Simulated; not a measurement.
The table gives one normalised radial function P(r) = r R(r) of Cm+ in [Rn] 5f7 7s2 (r in bohr). Method: non-relativistic Kohn-Sham, LDA (Slater exchange, Perdew-Wang correlation), spin-polarised, spherical densities, point nucleus; open shells are filled with parallel spins first (spin-orbit coupling, left out, can overturn this in heavy ions); relativity is left out, which matters for an element this heavy; computed with a radial shooting solver on a logarithmic mesh with Libxc functionals.

r         P
0.003051   0.0288
0.004931   0.0380
0.007968   0.0424
0.01288    0.0320
0.02081   -0.0043
0.03363   -0.0555
0.05435   -0.0567
0.08784    0.0456
0.142      0.0802
0.2294    -0.1027
0.3707    -0.0233
0.5991     0.1849
0.9682    -0.1761
1.565     -0.2054
2.529      0.3852
4.087      0.5661
6.604      0.2046
10.67      0.0152

Which n and l does it have? It may be an empty orbital.

Answer. n = 7, l = 0: the number of nodes gives n - l - 1 = 6, the rise at small r (about r^(l+1)) gives l, and the extent must fit the shell. The curve is that of 7s down; the table hardly tells the two spins apart. 7s down: eigenvalue -9.186 eV, 6 radial nodes at r = 0.0199, 0.0736, 0.180, 0.384, 0.804, 1.88 bohr, <r> = 3.99 bohr, 90 % of the charge inside 5.68 bohr.

Timing: the run behind this needed 0.48 s of wall time on one thread (processor not recorded).
